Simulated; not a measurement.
Pr+, 58 electrons, occupied as [Xe] 4f3 6s1.

All-electron calculation, Dirac Kohn-Sham, OLYP, spin-unpolarised, spherical densities, point nucleus; open shells fill j = l - 1/2 first. Program: a radial shooting solver on a logarithmic mesh with Libxc functionals.

Energy parts (hartree):
| part | energy |
|---|---|
| total | -9245.8567 |
| kinetic | 9945.6480 |
| electron-nucleus | -22549.3475 |
| Hartree | 3577.9774 |
| exchange-correlation | -220.1347 |

Orbitals (lengths in bohr, moments of r in powers of bohr; <r^-3> diverges for s and p1/2; r(max) is where P^2 peaks):
| orbital | occ. | eigenvalue (hartree) | <r^-3> | r(max) | <1/r> | <r^4> | small-component weight |
|---|---|---|---|---|---|---|---|
| 1s1/2 | 2 | -1535.458 | - | 0.01541 | 64.69 | 1.646e-06 | 4.78e-02 |
| 2s1/2 | 2 | -247.2619 | - | 0.08740 | 15.28 | 0.0002689 | 1.04e-02 |
| 2p1/2 | 2 | -233.7110 | - | 0.06651 | 15.26 | 0.0001687 | 1.04e-02 |
| 2p3/2 | 4 | -215.9928 | 7509 | 0.07186 | 13.77 | 0.0002120 | 9.80e-03 |
| 3s1/2 | 2 | -53.52978 | - | 0.2493 | 5.529 | 0.01085 | 3.21e-03 |
| 3p1/2 | 2 | -47.77059 | - | 0.2360 | 5.442 | 0.01005 | 3.15e-03 |
| 3p3/2 | 4 | -44.25629 | 1531 | 0.2476 | 5.069 | 0.01195 | 2.97e-03 |
| 3d3/2 | 4 | -34.22378 | 252.5 | 0.1984 | 4.939 | 0.009032 | 2.85e-03 |
| 3d5/2 | 6 | -33.46497 | 228.8 | 0.2017 | 4.844 | 0.009531 | 2.80e-03 |
| 4s1/2 | 2 | -10.80702 | - | 0.5791 | 2.292 | 0.2781 | 9.93e-04 |
| 4p1/2 | 2 | -8.65080 | - | 0.5875 | 2.187 | 0.3253 | 9.25e-04 |
| 4p3/2 | 4 | -7.89396 | 330.6 | 0.6123 | 2.063 | 0.3856 | 8.65e-04 |
| 4d3/2 | 4 | -4.35575 | 45.24 | 0.6308 | 1.843 | 0.5957 | 7.15e-04 |
| 4d5/2 | 6 | -4.22274 | 40.56 | 0.6389 | 1.812 | 0.6296 | 6.99e-04 |
| 4f5/2 | 3 | -0.26580 | 4.413 | 0.6887 | 1.201 | 11.82 | 3.41e-04 |
| 4f7/2 | 0 | -0.25299 | 4.264 | 0.6940 | 1.186 | 13.10 | 3.35e-04 |
| 5s1/2 | 2 | -1.64694 | - | 1.355 | 0.8806 | 9.611 | 2.10e-04 |
| 5p1/2 | 2 | -1.07384 | - | 1.487 | 0.7737 | 16.42 | 1.65e-04 |
| 5p3/2 | 4 | -0.97067 | 44.60 | 1.558 | 0.7307 | 20.09 | 1.51e-04 |
| 6s1/2 | 1 | -0.28254 | - | 3.626 | 0.3032 | 582.2 | 2.88e-05 |

The highest occupied level is 4f5/2 at -7.233 eV. Summed over all electrons, <r^2> = 62.56 bohr^2, which gives a Langevin (diamagnetic) susceptibility term of -49.5 x 10^-6 cm^3/mol.

Run time: the run behind this took 0.14 s on one thread (processor not recorded).
